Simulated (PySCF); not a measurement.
Predicted microwave data (CAM-B3LYP/def2-SVPD in PySCF (dipole) on a GFN2-xTB geometry, gas phase) for one isomer of C5H8Si:

```
Rotational constants : A = 9107, B = 1193, C = 1162 MHz
Dipole components    : |μa| = 1.45 D, |μb| = 0.17 D, |μc| = 0.00 D
Inertial defect      : -43.91 u·Å²
κ                    : -0.99
```

Task: Which candidate fits, each taken in the one conformer that was computed?
A. `C[SiH]1C=CC=C1`
B. `[CH:1]#[C:2][CH2:3][C:4](=[CH2:5])[SiH3:6]` with C2–C3–C4–C5 -115°
C. `CC#C[SiH]1CC1`
D. `C=CC#C[SiH2]C`

Result: C. It is CC#C[SiH]1CC1. The candidates at the same level (rigid rotor, commonest isotopes):

```
         SMILES  A (MHz)  B (MHz)  C (MHz)  μa (D)  μb (D)  μc (D)  Δ (u·Å²)  point group                        rotor
  C=CC#C[SiH2]C     9147     1009    961.9    0.43    0.60    0.07    -30.82           C1  near-prolate asymmetric top
C#CCC(=C)[SiH3]     3926     2049     1529    0.15    0.59    0.18    -44.88           C1               asymmetric top
  CC#C[SiH]1CC1     9107     1193     1162    1.45    0.17    0.00    -43.91      near Cs                            –
 C[SiH]1C=CC=C1     5482     2411     1949    0.29    0.00    0.41    -42.46           Cs               asymmetric top
```

`C[SiH]1C=CC=C1` has B 102 % too high; `C=CC#C[SiH2]C` has C 17 % too low; `C#CCC(=C)[SiH3]` has B 72 % too high. No structure here is proved a minimum.

Timing: 4 timed runs behind this (TDDFT CAM-B3LYP/def2-SVPD; inputs of 14 atoms) needed 39 to 73 s of wall time each, on one thread of various Arm Neoverse and Intel Xeon processors (where recorded). Some hosts were shared with other jobs.
